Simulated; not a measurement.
Input (CCSD(T)/aug-cc-pVDZ):

Input:
```yaml
crystal:
  periodic: [false, false, false]
  atoms:
    - {symbol: O, position_ang: [1.45394501, -0.20785379, 0.05455583]}
    - {symbol: C, position_ang: [0.27194834, -0.12038035, 0.00643112]}
    - {symbol: C, position_ang: [-1.09230295, -0.60272092, -0.07611734]}
    - {symbol: C, position_ang: [-0.90878382, 0.71139686, -0.00718105]}
    - {symbol: H, position_ang: [-1.25672953, 1.73305677, 0.02475698]}
basis:
  gaussian:
    orbitals: aug-cc-pVDZ
magnetization: {spin_polarized: true, initial_magnetization: 1}
correlation: {method: ccsd_t, electrons: outside_noble_gas}
```

Output:

```
Functional definition: HF
integrals: 0.22 GiB planned
1022 factors; integrals over basis functions are off by at most 5.9e-4 eV
mean field: 0.27 GiB planned
mean field evaluation 1: about -5138.3987 eV, gradient 2.2e1 eV
mean field evaluation 2: about -5138.4003 eV, gradient 2.2e1 eV
mean field evaluation 4: about -5140.6678 eV, gradient 3.6e0 eV
mean field evaluation 8: about -5140.7643 eV, gradient 2.6e-1 eV
mean field evaluation 16: about -5139.9693 eV, gradient 1.4e1 eV
mean field evaluation 32: about -5138.0082 eV, gradient 3.6e0 eV
mean field evaluation 64: about -5137.1198 eV, gradient 1.1e-2 eV
mean field -5140.76986858 eV, -188.9198081315 hartree, gradient 1.7e-6 eV, S^2 0.776212; 3 other end points of the search recorded, 0 dependent functions left out
determinant -5140.76986858 eV, -188.9198081315 hartree, with singles and doubles -5156.32200149 eV, -189.4913384743 hartree
determinant -5138.35596831 eV, -188.8310989327 hartree, with singles and doubles -5153.11215041 eV, -189.3733786227 hartree
4 core orbitals not correlated
reference -5140.76986858 eV, -188.9198081315 hartree; 10, 9 occupied and 87, 88 virtual orbitals, 1022 factors
second order -15.22056789 eV of doubles, -0.00000000 eV of singles
coupled cluster: 0.67 GiB planned
cycle   1  -15.51486295 eV  change   -4.5e-1 eV  update   2.6e-2
cycle   2  -15.54368371 eV  change   -2.9e-2 eV  update   7.2e-3
cycle   3  -15.54396735 eV  change   -2.8e-4 eV  update   4.3e-3
cycle   4  -15.54595164 eV  change   -2.0e-3 eV  update   1.9e-3
cycle   5  -15.54615003 eV  change   -2.0e-4 eV  update   1.2e-3
cycle   6  -15.54687061 eV  change   -7.2e-4 eV  update   6.7e-4
cycle   7  -15.54684979 eV  change    2.1e-5 eV  update   3.7e-4
cycle   8  -15.54688424 eV  change   -3.4e-5 eV  update   1.6e-4
cycle   9  -15.54687277 eV  change    1.1e-5 eV  update   7.0e-5
cycle  10  -15.54685339 eV  change    1.9e-5 eV  update   2.9e-5
cycle  11  -15.54686312 eV  change   -9.7e-6 eV  update   1.3e-5
perturbative correction -0.79300070 eV, -0.0291422382 hartree
Total energy: -5157.10973241 eV, -189.5202870514 hartree
```

It need not be the lowest isomer of its formula.
